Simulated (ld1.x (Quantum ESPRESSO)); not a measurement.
# Cutoff test, Ac, TM

| Property | Result |
| --- | --- |
| Element | actinium (Ac) |
| Generator | ld1.x (Quantum ESPRESSO) 7.5 |
| Type | norm-conserving Troullier–Martins (Kleinman–Bylander form) |
| Functional | PBE |
| Relativity | scalar-relativistic |
| Frozen core | [Xe] 4f14 5d10 |
| Valence charge | 11 |
| Reference configuration | 5f0 6s2 6p6 6d1 7s1.5 7p0.5 |
| Partial waves | 6s (bound): rc 1.70 bohr; 6p (bound): rc 3.02 bohr; 6d (bound): rc 4.60 bohr; 5f (bound, empty): rc 2.08 bohr |
| Local potential | all-electron potential smoothed inside 1.98 bohr (lloc = -2) |
| Core correction | none |

Occupied shells without a wave of their own: 7p, 7s. They enter only through the test configuration that unscreens the potential.

The pseudo-atom Hamiltonian at the reference potential is diagonalised in spherical Bessel functions j_l(qr) that vanish at 20 bohr, with q² up to the cutoff. All-electron valence levels (Ry): 6s -3.0325, 7s -0.3187, 6p -1.5271, 7p -0.1098, 6d -0.2013, 5f -0.0428.

Q: How do the lowest levels (Ry) of each channel move with the cutoff, and are there ghosts?

A:

```json
{"cutoff (Ry)": "8", "s #1": "-2.7026", "s #2": "-0.2643", "p #1": "-1.5253", "p #2": "-0.1131", "d #1": "-0.2011", "f #1": "0.0712", "Σ f·Δε (mRy)": "751.0"}
{"cutoff (Ry)": "15", "s #1": "-2.9766", "s #2": "-0.3064", "p #1": "-1.5269", "p #2": "-0.1141", "d #1": "-0.2013", "f #1": "0.0708", "Σ f·Δε (mRy)": "129.3"}
{"cutoff (Ry)": "30", "s #1": "-3.0109", "s #2": "-0.3132", "p #1": "-1.5271", "p #2": "-0.1141", "d #1": "-0.2013", "f #1": "0.0686", "Σ f·Δε (mRy)": "49.1"}
{"cutoff (Ry)": "45", "s #1": "-3.0304", "s #2": "-0.3168", "p #1": "-1.5271", "p #2": "-0.1141", "d #1": "-0.2013", "f #1": "-0.0146", "Σ f·Δε (mRy)": "4.9"}
{"cutoff (Ry)": "70", "s #1": "-3.0319", "s #2": "-0.3171", "p #1": "-1.5271", "p #2": "-0.1141", "d #1": "-0.2013", "f #1": "-0.0426", "Σ f·Δε (mRy)": "1.5"}
{"cutoff (Ry)": "100", "s #1": "-3.0325", "s #2": "-0.3172", "p #1": "-1.5271", "p #2": "-0.1141", "d #1": "-0.2013", "f #1": "-0.0428", "Σ f·Δε (mRy)": "0.1"}
{"cutoff (Ry)": "400", "s #1": "-3.0326", "s #2": "-0.3172", "p #1": "-1.5271", "p #2": "-0.1141", "d #1": "-0.2013", "f #1": "-0.0428", "Σ f·Δε (mRy)": "0.0"}
```

Result: no extra level below or beside the all-electron valence levels (s, p, d, f tested); 10 mRy is reached at 45 Ry and 1 mRy at 80 Ry.

1 of 7 tests not solved or not reliable.

Run time: the run behind this took 8.5 s on one thread (processor not recorded).
